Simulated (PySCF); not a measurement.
Compound: C2H13Ge2NSi.
Cartesian coordinates in Å at the PBE0-D3(BJ)/def2-SVP level; atoms count from 1:
```
atom  x, y, z in Å
C1    -2.2557    1.3718    0.3026
N2    -1.8091    0.1243   -0.2620
C3    -2.3372   -1.0359    0.4081
Ge4   -0.0818    0.0360   -0.8984
Ge5    1.6026    0.0457    0.8699
Si6    3.7806   -0.4241    0.0264
H7    -3.3593    1.4318    0.2725
H8    -1.9520    1.5200    1.3621
H9    -1.8675    2.2234   -0.2776
H10   -3.4425   -1.0225    0.3817
H11   -2.0108   -1.9590   -0.0960
H12   -2.0389   -1.1125    1.4766
H13    0.0202   -1.2742   -1.7047
H14    0.1163    1.2627   -1.8108
H15    1.2356   -1.0142    1.9318
H16    1.6117    1.4186    1.5766
H17    4.1615    0.6048   -0.9903
H18    4.8069   -0.4238    1.1139
H19    3.7826   -1.7657   -0.6347
```

Computed at PBE0/pcSseg-1 (PySCF, non-relativistic), with Q(14N) = 0.02044 b, Q(73Ge) = −0.196 b: N2, 14N (I = 1): χzz = -5.694 MHz, η = 0.185; Ge4, 73Ge (I = 9/2): χzz = -27.35 MHz, η = 0.630; Ge5, 73Ge (I = 9/2): χzz = -4.706 MHz, η = 0.767.

(1) Where would the pure quadrupole (NQR) lines of 14N at N2 fall for the rigid, isolated species?

(2) Where would the pure quadrupole (NQR) lines of 73Ge at Ge4 fall for the rigid, isolated species?

(3) Find the zero-field quadrupole resonance frequencies of 73Ge at Ge5.

Results:

(1) From ν± = (3/4)|χ|(1 ± η/3) and ν0 = |χ|η/2: ν+ 4.534 MHz, ν− 4.007 MHz, ν0 0.527 MHz (nitrogen bonded to 2 C and Ge).

(2) From the eigenvalues of H = χ/[4I(2I − 1)] × [3Iz² − I(I + 1) + η(Ix² − Iy²)], steps between neighbouring levels, labelled as for η = 0: ±1/2↔±3/2 3.000 MHz, ±3/2↔±5/2 2.223 MHz, ±5/2↔±7/2 3.145 MHz, ±7/2↔±9/2 4.408 MHz (germanium bonded to Ge, N and 2 H).

(3) From the eigenvalues of H = χ/[4I(2I − 1)] × [3Iz² − I(I + 1) + η(Ix² − Iy²)], steps between neighbouring levels, labelled as for η = 0: ±1/2↔±3/2 0.594 MHz, ±3/2↔±5/2 0.414 MHz, ±5/2↔±7/2 0.521 MHz, ±7/2↔±9/2 0.746 MHz (germanium bonded to Ge, Si and 2 H).

In a crystal, neighbours and librations shift these lines. The calculation is non-relativistic, for germanium too. These gradients aren't converged with respect to the basis.

One conformer stands for the species.

The PBE0/pcSseg-1 NMR shielding run behind this (19 atoms in its input) took 51 s of wall time on one thread of Arm Neoverse V2, with a peak memory of 1.2 GiB. The host was shared, so the time is rough.
